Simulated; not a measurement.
Problem. All-electron calculation, Dirac Kohn-Sham, PBEsol, spin-unpolarised, spherical densities, point nucleus; open shells fill j = l - 1/2 first. Program: a radial shooting solver on a logarithmic mesh with Libxc functionals. Each species is in its NIST ground configuration. Rank Hs2+, Db2+, Sg2+, Bh2+, Rf2+ by Delta-SCF ionisation energy (eV), largest first.

Solution. Hs2+ 27.017, Bh2+ 26.680, Sg2+ 25.548, Db2+ 24.362, Rf2+ 24.161.

Timing: 10 timed runs behind this took 0.29 to 0.32 s of wall time each (median 0.31 s), on one thread (processor not recorded).
